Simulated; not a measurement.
Values are calculated unless marked as measured or tabulated.
Species: Pd2+. Configuration: [Kr] 4d(up 4, down 4) (spins set by hand, not the high-spin state). Code: a radial shooting solver on a logarithmic mesh with Libxc functionals. Model: scalar-relativistic Kohn-Sham, PBE, spin-polarised, spherical densities, finite nucleus; Fermi nuclear charge, rms radius 4.5318 fm.

X-ray form factor f0, the Fourier transform of the density (f0(0) = 44):

sin(theta)/lambda (1/angstrom)  f0 (electrons)
0.05                                    43.449
0.1                                     41.904
0.15                                    39.639
0.2                                     36.987
0.25                                    34.241
0.3                                     31.610
0.4                                     27.100
0.5                                     23.707
0.6                                     21.209
0.8                                     17.683
1                                       14.866
1.25                                    11.751
1.5                                      9.275
2                                        6.443

The run behind this needed 0.22 s of wall time on one thread (processor not recorded).
